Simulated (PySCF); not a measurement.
## Excitation energy of Po(2+) by level of theory

Po(2+) [Xe] 4f14 5d10 6s2 6p2 (3P) → Po(2+) [Xe] 4f14 5d10 6s1 6p3 (5S), as a difference of total energies. Computed with PySCF 2.14 in aug-cc-pVTZ-PP with ECP60MDF (6s5p4d2f, 55 functions), with a scalar-relativistic core potential. Correlated levels: valence: 5s2 5p6 5d10 frozen. The calculations carry no spin-orbit coupling.

| method | excitation energy (eV) |
| --- | --- |
| UHF | 7.900 |
| LDA | 10.839 |
| PBE | 10.498 |
| PBE0 | 10.004 |
| r2SCAN | 9.745 |
| PW91 | 10.512 |
| BP86 | 10.561 |
| PBEsol | 10.465 |
| BHandHLYP | 9.948 |
| MP2 (valence) | 8.566 |
| SCS-MP2 (valence) | 8.864 |

Question: How much does correlation contribute at MP2 (valence)?

Answer: 8.566 − (7.900) = 0.666 eV, measured against UHF.

Spin-orbit coupling is strong in these open shells (close to jj coupling). The scalar numbers leave it out and a first-order estimate fails, so it can dominate the gap to the real levels.
